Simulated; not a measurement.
Results of a calculation; reference values are marked as such.
Ionisation ladder of xenon, from Xe XXIII to Xe XLIV. Each ion is in the ground configuration listed by NIST, and IE = E(next ion) - E(this ion). Level of theory: non-relativistic Kohn-Sham, LDA (Slater exchange, Perdew-Wang correlation), spin-unpolarised, spherical densities, point nucleus; relativity is left out, which matters for an element this heavy (a radial shooting solver on a logarithmic mesh with Libxc functionals).

species,configuration,E (hartree),"IE, Delta-SCF (eV)",<r> HOMO (bohr),"IE, NIST (eV)",kind,error (eV)
Xe XXIII,[Ar] 3d10 4s2 4p2,-7013.31319,683.51,0.668,700,theory,-16.5
Xe XXIV,[Ar] 3d10 4s2 4p1,-6988.19481,717.53,0.662,736,theory,-18.5
Xe XXV,[Ar] 3d10 4s2,-6961.82604,799.81,0.651,818,theory,-18.2
Xe XXVI,[Ar] 3d10 4s1,-6932.43359,833.32,0.645,857.0,semi-emp.,-23.7
Xe XXVII,[Ar] 3d10,-6901.80948,1502.7,0.273,1493,theory,+9.7
Xe XXVIII,[Ar] 3d9,-6846.58567,1584.3,0.269,1571,theory,+13.3
Xe XXIX,[Ar] 3d8,-6788.36202,1667.5,0.266,1653,theory,+14.5
Xe XXX,[Ar] 3d7,-6727.08234,1752.2,0.263,1742,theory,+10.2
Xe XXXI,[Ar] 3d6,-6662.69113,1838.3,0.260,1826,theory,+12.3
Xe XXXII,[Ar] 3d5,-6595.13367,1926.0,0.257,1919,theory,+7.0
Xe XXXIII,[Ar] 3d4,-6524.35601,2015.0,0.254,2023,theory,-8.0
Xe XXXIV,[Ar] 3d3,-6450.30514,2105.5,0.251,2113,theory,-7.5
Xe XXXV,[Ar] 3d2,-6372.92904,2197.4,0.248,2209,theory,-11.6
Xe XXXVI,[Ar] 3d1,-6292.17687,2290.6,0.246,2300,theory,-9.4
Xe XXXVII,[Ar],-6207.99921,2543.0,0.279,2556,theory,-13.0
Xe XXXVIII,[Ne] 3s2 3p5,-6114.54436,2626.1,0.277,2637,theory,-10.9
Xe XXXIX,[Ne] 3s2 3p4,-6018.03856,2709.7,0.275,2726,theory,-16.3
Xe XL,[Ne] 3s2 3p3,-5918.46023,2793.8,0.273,2811,theory,-17.2
Xe XLI,[Ne] 3s2 3p2,-5815.79116,2878.2,0.271,2975,theory,-96.8
Xe XLII,[Ne] 3s2 3p1,-5710.01832,2962.8,0.269,3068,theory,-105.2
Xe XLIII,[Ne] 3s2,-5601.13769,3133.5,0.282,3243,theory,-109.5
Xe XLIV,[Ne] 3s1,-5485.98527,3209.3,0.281,3333.8,semi-emp.,-124.5

Reference values: NIST Atomic Spectra Database (exp. = measured, semi-emp. = semi-empirical, theory = theoretical value adopted there). The ionisation energy per charge of the ion left behind rises most, in proportion, at Xe XXVII ([Ar] 3d10), from 32.051 to 55.656 eV. Relativity is left out here, which matters for elements this heavy. Spin polarisation and multiplet splitting are left out, so open shells lie too high by an amount that depends on their filling.

Beside tabulated values, note that spin-unpolarised runs miss the spin-polarisation part of the exchange energy of open shells.

Timing: 23 timed runs behind this took 0.03 to 0.08 s of wall time each (median 0.06 s), on one thread (processor not recorded).
